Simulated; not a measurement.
The numbers below are computed, except where a source is named.
Task: Ra3+, configuration [Hg] 6p5. Code: a radial shooting solver on a logarithmic mesh with Libxc functionals. Model: Dirac Kohn-Sham, LDA (Slater exchange, VWN5 correlation), spin-unpolarised, spherical densities, finite nucleus; open shells fill j = l - 1/2 first; Fermi nuclear charge, rms radius 5.7211 fm. Some entries of the table are withheld. Estimate them.

| orbital | occ. | eigenvalue (hartree) | <1/r> (bohr^-1) |
|---|---|---|---|
| 1s1/2 | 2 | -3816.297 | 113.3 |
| 2s1/2 | 2 | -701.4912 | 28.39 |
| 2p1/2 | 2 | -676.1869 | 28.38 |
| 2p3/2 | 4 | -563.3017 | 21.64 |
| 3s1/2 | 2 | -174.6399 | 10.37 |
| 3p1/2 | 2 | (1) | (2) |
| 3p3/2 | 4 | (3) | (4) |
| 3d3/2 | 4 | -118.3080 | 8.425 |
| 3d5/2 | 6 | -112.9752 | 8.051 |
| 4s1/2 | 2 | -43.47677 | 4.438 |
| 4p1/2 | 2 | -38.28686 | (5) |
| 4p3/2 | 4 | -31.73684 | (6) |
| 4d3/2 | 4 | -23.30878 | 3.533 |
| 4d5/2 | 6 | -22.09149 | 3.401 |
| 4f5/2 | 6 | -11.04692 | 3.112 |
| 4f7/2 | 8 | -10.74419 | 3.063 |
| 5s1/2 | 2 | -9.75678 | 1.931 |
| 5p1/2 | 2 | -7.81685 | 1.818 |
| 5p3/2 | 4 | -6.36822 | 1.592 |
| 5d3/2 | 4 | -3.54235 | (7) |
| 5d5/2 | 6 | -3.33641 | (8) |
| 6s1/2 | 2 | -2.13979 | 0.7996 |
| 6p1/2 | 2 | -1.60702 | 0.7054 |
| 6p3/2 | 3 | -1.37536 | 0.6229 |

Result: 
(1) 3p1/2 eigenvalue (hartree): -163.0032
(2) 3p1/2 <1/r> (bohr^-1): 10.29
(3) 3p3/2 eigenvalue (hartree): -137.3130
(4) 3p3/2 <1/r> (bohr^-1): 8.519
(5) 4p1/2 <1/r> (bohr^-1): 4.332
(6) 4p3/2 <1/r> (bohr^-1): 3.717
(7) 5d3/2 <1/r> (bohr^-1): 1.355
(8) 5d5/2 <1/r> (bohr^-1): 1.307

The calculation behind this took 0.16 s (wall time) on one thread (processor not recorded).
